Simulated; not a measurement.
Reactions of `O[SiH2]O[SiH2]F`.

Gas-phase electronic energies from the program, PBE0-D4/def2-TZVP geometries. CBS: MP2 limit from def2 TZ/QZ plus the TZ coupled-cluster correction, frozen cores. This one scheme is used for every species. For Se outer-core shells are correlated without core-valence functions, which leaves a few kJ/mol of doubt a bond. Scalar relativity is left out up to krypton. Each species was taken in one conformer, which may not be the lowest.

Problem. Order these by ΔE at CCSD(T)/CBS, lowest first. (An estimate is asked.)
A. `O[SiH2]O[SiH2]F` + `N[SiH2][SiH3]` → `O[SiH2]N[SiH2][SiH3]` + `O[SiH2]F`
B. `O[SiH2]O[SiH2]F` + `CO[SiH](O)F` → `CO[SiH](F)O[SiH2]F` + `O[SiH2]O`
C. `O[SiH2]O[SiH2]F` + CH₄ → `C[SiH2]O[SiH2]F` + H₂O
D. `O[SiH2]O[SiH2]F` + H₂Se → `F[SiH2][SeH]` + `O[SiH2]O`
E. `O[SiH2]O[SiH2]F` + `OCO` → `OCO[SiH2]F` + `O[SiH2]O`
F. `O[SiH2]O[SiH2]F` + `NBO` → `OBN[SiH2]O` + `O[SiH2]F`

Solution. B (-0.4 kJ/mol), E (+22.6 kJ/mol), A (+47.9 kJ/mol), D (+61.2 kJ/mol), F (+71.7 kJ/mol), C (+107.1 kJ/mol).

Largest T1 diagnostic: 0.012, for `O[SiH2]N[SiH2][SiH3]`.

Wall times of runs on species here: PBE0-D4/def2-TZVP vibrational analysis (11 runs), 0.8 s to 4.7 min each. They ran on 2 to 4 threads of various AMD EPYC and Arm Neoverse processors (where recorded). Some shared hosts; development build.
